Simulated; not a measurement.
Correlation energies from several functionals, in hartree. Species: Mo+ [Kr] 4d5; Ra52+ [Kr]; Hg [Hg]; Cr+ [Ar] 3d5; Eu48+ [Ne] 3s2 3p3. Method: non-relativistic Kohn-Sham, r2SCAN, spin-polarised, spherical densities, point nucleus; meta-GGA in the generalised Kohn-Sham scheme; computed with a radial shooting solver on a logarithmic mesh with Libxc functionals. Every spin shell is full or empty, so the densities are truly spherical. Functionals are evaluated on that one density, not self-consistently.

PW92: Mo+ -3.7995; Ra52+ -4.5998; Hg -8.3229; Cr+ -1.9225; Eu48+ -1.8633
VWN5: Mo+ -3.8171; Ra52+ -4.6147; Hg -8.3567; Cr+ -1.9322; Eu48+ -1.8694
PZ: Mo+ -3.7920; Ra52+ -4.6154; Hg -8.3297; Cr+ -1.9121; Eu48+ -1.8582
Wigner: Mo+ -2.0754; Ra52+ -2.0027; Hg -4.3263; Cr+ -1.1114; Eu48+ -0.75752
Chachiyo: Mo+ -3.7433; Ra52+ -4.5716; Hg -8.2312; Cr+ -1.8854; Eu48+ -1.8403
PBEsol: Mo+ -2.3603; Ra52+ -2.4577; Hg -5.4895; Cr+ -1.1285; Eu48+ -0.78972
P86: Mo+ -2.3520; Ra52+ -2.7529; Hg -5.5126; Cr+ -1.1076; Eu48+ -1.0677
PW91: Mo+ -2.2497; Ra52+ -2.4297; Hg -5.2599; Cr+ -1.0691; Eu48+ -0.80556
r2SCAN: Mo+ -2.0857; Ra52+ -2.1669; Hg -4.9575; Cr+ -0.98628; Eu48+ -0.69003
B95: Mo+ -2.5011; Ra52+ -3.1212; Hg -6.0738; Cr+ -1.1519; Eu48+ -1.0661

Cost: 5 timed runs behind this took 0.16 to 0.43 s of wall time each (median 0.23 s), on one thread of Arm Neoverse N1. The hosts were shared with other jobs, which can slow a run.
